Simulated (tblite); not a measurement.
Compound: C₅H₇N₂O (doublet state).
Geometry (GFN2-xTB, Å), atoms numbered from 1 in this order:
```xyz
15
C5H7N2O angstrom
C     -2.030   -0.558   -0.449
C     -1.300   -0.137    0.754
C     -1.358    1.286    0.969
N     -1.381    2.422    1.101
C      0.197   -0.569    0.528
O      0.623   -1.592    1.001
N      0.869    0.260   -0.283
C      2.247    0.034   -0.652
H     -1.973    0.026   -1.347
H     -2.481   -1.529   -0.488
H     -1.646   -0.667    1.647
H      0.444    1.126   -0.578
H      2.351    0.041   -1.737
H      2.892    0.803   -0.223
H      2.542   -0.939   -0.265
```

Structure optimised with GFN2-xTB, isolated species. This method treats the open shell by occupation alone, without spin polarisation.

Masses are those of the commonest isotopes; rigid-rotor values at the optimised geometry. The values belong to one conformer with, in the numbering `[CH2:1][C@H:2]([C:3]#[N:4])[C:5](=[O:6])[NH:7][CH3:8]`, H–C1–C2–C3 41° and -150°, C1–C2–C5–O6 -98°, C2–C5–N7–C8 -178°.

What are A, B and C (MHz)?

Ia = 170.69, Ib = 315.74, Ic = 392.68 u·Å²; 505379 MHz·u·Å²/I gives A = 2961, B = 1601, C = 1287 MHz.

Classify the top.

An asymmetric top; Ray's κ = -0.625.

Is it planar, by Δ = Ic − Ia − Ib?

Not planar: Δ = Ic − Ia − Ib = -93.75 u·Å². For a rigid frame Δ = −2 Σ m c², so Σ m c² = 46.87 u·Å² lies off the ab plane: 9.52 from hydrogen and 37.36 from heavier atoms. The atom farthest from that plane is 2.05 Å away.

Where do the levels up to J = 4 lie, in MHz?

Above 0(0,0):
J = 1: 1(0,1) 2888, 1(1,1) 4248, 1(1,0) 4561
J = 2: 2(0,2) 8615, 2(1,2) 9709, 2(1,1) 10650, 2(2,1) 14731, 2(2,0) 14779
J = 3: 3(0,3) 17091, 3(1,3) 17874, 3(1,2) 19751, 3(2,2) 23394, 3(2,1) 23628, 3(3,1) 31007, 3(3,0) 31011
J = 4: 4(0,4) 28215, 4(1,4) 28713, 4(1,3) 31817, 4(2,3) 34906, 4(2,2) 35566, 4(3,2) 42641, 4(3,1) 42674, 4(4,1) 53186, 4(4,0) 53186
The levels of one J sum to (2J + 1)J(J + 1)(A + B + C)/3.

Estimate the classical rotational partition function at 50 K, 100 K and 298.15 K.

Point group C1, symmetry number σ = 1; q = (√π/σ)·√((kT/h)³/(ABC)), k/h = 20836.6 MHz/K: 24100 at 50 K, 68300 at 100 K, 351000 at 298.15 K.

For this open shell read J as N, the rotation without spin; fine and hyperfine splittings come on top. Its GFN2-xTB frequencies are all real (lowest 59 cm⁻¹). Zero-point vibration and centrifugal distortion are left out.

On one thread, Arm Neoverse V2 (aarch64), shared host, this took 0.98 s wall. This is the geometry optimisation.

The numbers are calculated, not measured.
